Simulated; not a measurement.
Results of a calculation; reference values are marked as such.
Pa2+, configuration [Hg] 5f2 6p4 6d1 6f2 (not the ground configuration). Level of theory: scalar-relativistic Kohn-Sham, PBE, spin-polarised, spherical densities, finite nucleus; open shells are filled with parallel spins first (spin-orbit coupling, left out, can overturn this in heavy ions); Fermi nuclear charge, rms radius 5.6995 fm (a radial shooting solver on a logarithmic mesh with Libxc functionals).

Normalised radial functions P(r) = r R(r), r in bohr:

```
   r/bohr * 6s down (the largest magnitude, 1, reaches the edge; | marks zero)
 0.002034                             |  *
 0.002823                             |  *
  0.00392                             |  *
 0.005398                             |   *
 0.007493                             |  *
   0.0104                             | *
  0.01444                             |*
  0.01989                           * |
   0.0276                         *   |
  0.03832                        *    |
   0.0532                          *  |
  0.07326                             | *
   0.1017                             |      *
   0.1412                             |    *
    0.196                       *     |
   0.2699                   *         |
   0.3746                             |*
   0.5201                             |              *
    0.722                             |      *
    1.002            *                |
     1.38  *                          |
    1.916           *                 |
     2.66                       *     |
    3.692                            *|
    5.085                             *
    7.058                             *
    9.798                             *
     13.6                             *
```

6s down: eigenvalue -68.129 eV, 5 radial nodes at r = 0.0157, 0.0644, 0.165, 0.365, 0.795 bohr, <r> = 1.48 bohr, 90 % of the charge inside 2.09 bohr.

Timing: the run behind this took 0.5 s of wall time on one thread (processor not recorded).
